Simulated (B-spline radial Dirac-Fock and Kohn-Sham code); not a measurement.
Compton profile of Sg⁸²⁺

System: Sg⁸²⁺, [Ar] 3d6 (predicted ground configuration).

Method: the impulse approximation on Dirac-Fock densities. Computed with an atomic code on a B-spline grid. pz is in atomic units of momentum; subshell profiles are per electron, for a selection of subshells; open shells are spread over both j values by their weights.

```tsv
pz	J total	J 2p1/2	J 3p3/2	J 3d5/2
7	0.4537	0.00988	0.0278	0.0198
10	0.4050	0.00984	0.0236	0.0194
15	0.3074	0.00964	0.0137	0.0172
20	0.2200	0.00921	0.00581	0.0130
30	0.1152	0.00767	0.00157	0.00520
40	0.06560	0.00573	0.00146	0.00165
60	0.02514	0.00267	0.000654	0.000167
100	0.006804	0.000549	6.85e-05	4.11e-06
```

Question: What is the peak value J(0), and which subshell contributes most to it?

Answer: J(0) = 0.5021. The 3p3/2 subshell gives the largest part, 24 %.

Mean momentum ⟨p⟩ by subshell (a.u.): 1s1/2 152, 2s1/2 53.9, 2p1/2 68.8, 2p3/2 49.3, 3s1/2 26.8, 3p1/2 31.6, 3p3/2 26.0, 3d3/2 30.9, 3d5/2 29.5.
